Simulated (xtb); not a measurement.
xtb input (GFN2-xTB):

```bash
xtb mol.xyz --gfn 2 --ohess tight --chrg 0 --uhf 1
```
mol.xyz:
```
16

C     -2.49710141    -0.86538271    -0.31878080
C     -1.25943673    -0.15897845    -0.05265079
C     -1.12484913     1.17609958     0.37538279
C      0.10252732     1.77675610     0.56354892
C      1.24169598     1.01827699     0.36595522
C      1.13610250    -0.25920931    -0.03419880
C      2.27761733    -1.15431021    -0.33517450
N     -0.06317291    -0.82004724    -0.30972222
H     -3.34055631    -0.15291924    -0.13551801
H     -2.61063183    -1.20690591    -1.34172749
H     -2.60983895    -1.69723247     0.30848478
H      0.15934793     2.79463422     0.90719874
H      2.20696276     1.47233089     0.52253874
H      2.32244233    -1.50099939    -1.36993665
H      3.19258281    -0.63116940    -0.13390801
H      2.29716197    -2.08783581     0.33041496
```

End of the output:

```
 found            2  significant imaginary frequencies
 writing imag mode distorted coords to xtbhess.xyz
 for further optimization.

optimized geometry written to: xtbopt.xyz

           -------------------------------------------------
          | TOTAL ENERGY              -21.891437405402 Eh   |
          | TOTAL ENTHALPY            -21.757056171725 Eh   |
          | TOTAL FREE ENERGY         -21.794990177857 Eh   |
          | GRADIENT NORM               0.000165382321 Eh/α |
          | HOMO-LUMO GAP               2.081982726978 eV   |
           -------------------------------------------------

------------------------------------------------------------------------
------------------------------------------------------------------------
 total:
 SCF:
 ANC optimizer:
 analytical hessian:
```

The optimisation ended on a Cs structure with two imaginary frequencies (60i and 54i cm⁻¹), so the energy, enthalpy and free energy above belong to a second-order saddle point, not a minimum.
